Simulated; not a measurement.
The numbers below are computed, except where a source is named.
Neutral europium, configuration [Kr] 4d10 4f7 5s2 5p5.75 6s2 5d0.25 (fractional occupations, a model configuration). Level of theory: Dirac Kohn-Sham, RPBE, spin-unpolarised, spherical densities, finite nucleus; open shells fill j = l - 1/2 first; Fermi nuclear charge, rms radius 5.1115 fm (a radial shooting solver on a logarithmic mesh with Libxc functionals).

X-ray form factor f0, the Fourier transform of the density (f0(0) = 63):

sin(theta)/lambda (1/angstrom)  f0 (electrons)
0.05                                    61.592
0.1                                     58.511
0.15                                    55.112
0.2                                     51.704
0.25                                    48.332
0.3                                     45.097
0.4                                     39.386
0.5                                     34.730
0.6                                     30.868
0.8                                     24.812
1                                       20.596
1.25                                    17.257
1.5                                     15.015
2                                       11.345

The calculation behind this took 0.17 s of wall time on one thread (processor not recorded).
